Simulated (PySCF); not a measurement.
An unknown is described by computed data only.

Formula: C7H5FO.

| Property | Result |
| --- | --- |
| Dipole | 1.99 D [PBE0/pcSseg-1] |
| Rotational structure | rotational constants A, B, C: 3.712, 1.119, 0.860 GHz [GFN2-xTB] |
| NMR, other nuclei | isotropic shieldings of nuclei other than C and H, by class: -336 (1 O), 286 (1 F) ppm [GIAO PBE0/pcSseg-1] |
| 13C NMR | chemical shifts (computed TMS as zero) by class: 195.0 (1 C), 173.2 (1 C), 142.8 (1 C), 136.3 (1 C), 129.2 (1 C), 127.8 (1 C), 126.1 (1 C) ppm [GIAO PBE0/pcSseg-1] |
| 1H NMR | chemical shifts (computed TMS as zero) by class: 10.13 (1 H), 8.33 (1 H), 7.86 (1 H), 7.62 (1 H), 7.58 (1 H) ppm [GIAO PBE0/pcSseg-1] |

Gas-phase values; electronic properties from PySCF, density fitting. Levels stand in brackets. Geometry: GFN2-xTB, one conformer, isolated molecule. NMR classes are plain means over equivalent atoms (diastereotopic ones count apart unless rotation or inversion swaps them), as if these changed places fast.

Question: Give a SMILES that accounts for the data.

Answer: Numbering: `[O:1]=[CH:2][c:3]1[cH:4][cH:5][cH:6][c:7]([F:8])[cH:9]1`. Its formula, C7H5FO, gives 5 degrees of unsaturation: 1 ring and 4 π bonds in the structure found (Kekulé form). 7 carbons fall into 7 classes; from least to most shielded: aldehyde carbon [C2] (195.0 ppm), aromatic C–F carbon [C7] (173.2 ppm), substituted aromatic carbon [C3] (142.8 ppm), aromatic CH carbon [C5] (136.3 ppm), aromatic CH carbon [C4] (129.2 ppm), aromatic CH carbon [C6] (127.8 ppm), aromatic CH carbon [C9] (126.1 ppm). Hydrogen classes from least to most shielded: 1 H on an aldehyde carbon, C2 (10.13 ppm), 1 H on an aromatic CH carbon, C4 (8.33 ppm), 1 H on an aromatic CH carbon, C5 (7.86 ppm), 1 H on an aromatic CH carbon, C6 (7.62 ppm), 1 H on an aromatic CH carbon, C9 (7.58 ppm). The other shieldings belong to: -336 ppm, aldehyde oxygen [O1]; 286 ppm, aryl fluorine [F8]. The optimised geometry has point group Cs and is an asymmetric top. Structure: `O=Cc1cccc(F)c1`. Computed isomers that give other values at the same levels: `O=Cc1ccc(F)cc1` (rotational constant A: 5.149 GHz; this holds for the one conformer computed); `O=Cc1ccccc1F` (rotational constant A: 2.579 GHz; this holds for the one conformer computed); `O=C(F)c1ccccc1` (13C chemical shifts (computed TMS as zero) by class: 165.9 (1 C), 141.6 (1 C), 139.6 (2 C), 134.4 (2 C), 129.7 (1 C) ppm). The assignments are read from this structure; whether some other isomer fits the data as well wasn't checked.

The values belong to the conformer `[O:1]=[CH:2][c:3]1[cH:4][cH:5][cH:6][c:7]([F:8])[cH:9]1`: O1–C2–C3–C4 0°.

Run times: 4 timed runs behind this (inputs of 14 atoms) took 22 to 62 s of wall time each, on one thread of Arm Neoverse V1 (where recorded). Some hosts were shared, so the times are rough.
